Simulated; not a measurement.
Cost and result up the ladder for GaH2(NCO) (CH₂GaNO) (6 atoms). The state is a singlet with charge 0. Geometry: B3LYP-D4/def2-SVP.

```xyz
6

Ga    0.5335    1.1317    0.3243
H     1.8289    1.0258    1.1852
H    -0.2113    2.3989   -0.1951
N    -0.2223   -0.4715   -0.1547
C    -0.7205   -1.5269   -0.4396
O    -1.2083   -2.5580   -0.7201
```

The program on 4 threads of AMD EPYC 7B13 on a shared host. Times are rough, and most runs start from the orbitals of an earlier one. r2SCAN0-D4/def2-TZVP serves as the yardstick here, not as an exact answer. Differences are given only for rows in sets of like size (and for xTB, whose basis is part of the method), since another set adds its own error. Binding counts from free atoms at the same level (Ga doublet, H doublet, N quartet, C triplet, O triplet; other spins of the atoms weren't run), without zero-point energy or a counterpoise term.

The 6-31G sets use Cartesian d functions. LC-ωPBE has ω = 0.4 bohr⁻¹. B3LYP takes the VWN-RPA correlation. Correlated methods freeze 12 core orbitals; core or outer-core shells of Ga are correlated, in sets that lack core-valence functions.

Correlated methods converge slowly with the basis.

| level | functions | wall time | binding energy per atom (eV) | difference from r2SCAN0-D4/def2-TZVP (eV) |
| --- | --- | --- | --- | --- |
| HF/6-31G | 60 | 0.5 s | 2.14 | – |
| PBE-D4/def2-SVP | 84 | 0.55 s | 4.16 | – |
| PBE0-D4/def2-SVP | 84 | 0.7 s | 3.98 | – |
| PBE-D4/def2-TZVP | 153 | 0.75 s | 4.10 | 0.29 |
| revPBE-D4/def2-TZVP | 153 | 0.75 s | 3.96 | 0.15 |
| B3LYP-D4/6-31G | 60 | 0.86 s | 3.70 | – |
| PBE0-D4/def2-TZVP | 153 | 1 s | 3.93 | 0.12 |
| MP2/def2-TZVP | 153 | 1 s | 3.94 | 0.12 |
| LC-ωPBE/def2-TZVP | 153 | 1.1 s | 3.95 | 0.14 |
| BLYP-D4/def2-TZVP | 153 | 1.2 s | 3.99 | 0.17 |
| BHLYP-D4/def2-TZVP | 153 | 1.5 s | 3.71 | -0.11 |
| r2SCAN-D4/def2-TZVP (with forces) | 153 | 1.7 s | 3.96 | 0.14 |
| r2SCAN0-D4/def2-TZVP | 153 | 1.8 s | 3.81 | 0.00 |
| CCSD(T)/def2-TZVPP | 169 | 21 s | 3.80 | -0.01 |
